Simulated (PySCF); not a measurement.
Species: PdCpI(PH3), C5H8IPPd (singlet state).
Structure used (PBE0-D3(BJ)/def2-SVP), in Å, numbered top down from 1:
```xyz
16
C5H8IPPd angstrom
Pd     0.2488   -0.0925   -0.6150
C     -0.7179   -0.2902    1.3986
C     -0.2326    1.0841    1.4155
C      1.1479    1.0389    1.2996
C      1.5413   -0.3624    1.2293
C      0.3990   -1.1690    1.4323
H     -1.7617   -0.5849    1.5115
H     -0.8556    1.9763    1.4580
H      1.8247    1.8878    1.2181
H      2.5678   -0.7162    1.1375
H      0.3702   -2.2554    1.4857
I      2.0153   -0.1055   -2.5519
P     -1.2960   -0.1059   -2.2169
H     -1.3069    0.9611   -3.1482
H     -2.6764   -0.1036   -1.8683
H     -1.3023   -1.1965   -3.1196
```

The closed-shell ground state was solved at several levels (PySCF, density fitting, gas phase). Atoms past krypton carry effective core potentials; spin–orbit coupling is left out.

```json
{"level": "KT2/pcSseg-1 (def2-TZVP on I, def2-TZVP on Pd)", "basis functions": "239", "HOMO (eV)": "-4.68", "LUMO (eV)": "-3.30", "gap (eV)": "1.38", "dipole (D)": "4.53"}
{"level": "PBE0/pcSseg-1 (def2-TZVP on I, def2-TZVP on Pd)", "basis functions": "239", "HOMO (eV)": "-5.69", "LUMO (eV)": "-2.46", "gap (eV)": "3.23", "dipole (D)": "4.81"}
```

(1) What might CAM-B3LYP/def2-SVPD (257 basis functions) give for the same quantities?

(2) Over all these levels, which gives the widest orbital gap and which the narrowest?

(3) How far do the dipole and the HOMO energy spread over the levels?

Answers

(1) HOMO -6.93 eV, LUMO -1.52 eV, gap 5.41 eV, dipole 4.96 D.

(2) CAM-B3LYP/def2-SVPD (range-separated hybrid) has the widest, 5.41 eV, and KT2/pcSseg-1 (def2-TZVP on I, def2-TZVP on Pd) (GGA) the narrowest, 1.38 eV. Functional and basis both differ between the two, so the spread mixes both effects.

(3) The dipole runs from 4.53 to 4.96 D (mean 4.77 D) and the HOMO from -6.93 to -4.68 eV.

Run times: 3 timed runs behind this (inputs of 16 atoms) took 2.5 to 18 min of wall time each, on one thread of Intel Xeon at 2.5 GHz. For example: TDDFT CAM-B3LYP/def2-SVPD, 18 min. The hosts were shared with other jobs.
